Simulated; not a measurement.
`BCC(C)[SiH3]`. The species carries charge 0 and has multiplicity 1.

```tsv
atom	x (Å)	y (Å)	z (Å)
B1	-2.2745	-0.0924	0.2430
C2	-0.9216	-0.6548	-0.2582
C3	0.3764	-0.1343	0.3605
C4	1.5753	-1.0237	0.0458
Si5	0.6711	1.6391	-0.2011
H6	-3.2761	-0.2796	-0.3865
H7	-2.3581	0.4564	1.3061
H8	-0.8604	-0.6921	-1.3532
H9	-1.0582	-1.7244	0.0189
H10	0.2427	-0.0890	1.4490
H11	1.4113	-2.0436	0.4090
H12	1.7470	-1.0864	-1.0331
H13	2.4950	-0.6520	0.5052
H14	1.8452	2.2435	0.4863
H15	-0.5342	2.4700	0.0791
H16	0.9190	1.6633	-1.6706
```

List the harmonic frequencies (cm⁻¹, unscaled) at PBE0-D4/def2-TZVP. (An estimate is asked.)

The program gave: 107, 141, 158, 223, 242, 259, 271, 401, 500, 578, 635, 702, 780, 920, 923, 942, 944, 986, 994, 1027, 1077, 1125, 1154, 1218, 1267, 1286, 1344, 1402, 1406, 1488, 1491, 2204, 2208, 2217, 2568, 2647, 2899, 3030, 3030, 3051, 3096, 3112.

Is this a minimum?

Yes, all 42 modes are real.

Give the ideal-gas thermochemistry at 298.15 K and 1 bar (rigid rotor, harmonic oscillator; point group C1, symmetry number 1).

Zero-point energy 335.3 kJ/mol; H(298) − E = 359.5 kJ/mol; entropy 360.0 J/(mol·K), of which translation 164.4, rotation 112.6, vibration 83.0; G(298) − E = 252.2 kJ/mol.

And at 400, 500, 600, 800 and 1000 K?


```csv
T (K),H − E (kJ/mol),S (J/mol/K),G − E (kJ/mol)
400,374.8,403.9,213.2
500,393.0,444.4,170.8
600,413.8,482.3,124.5
800,461.9,551.2,21.0
1000,516.5,612.0,-95.5
```

Wall-clock times of runs on this molecule (16 atoms): PBE0-D4/def2-TZVP relaxation, 35 s; PBE0-D4/def2-TZVP vibrational analysis, 4.1 min. They ran on 4 threads of Arm Neoverse V2. The hosts were shared with other jobs. The program was a development build.
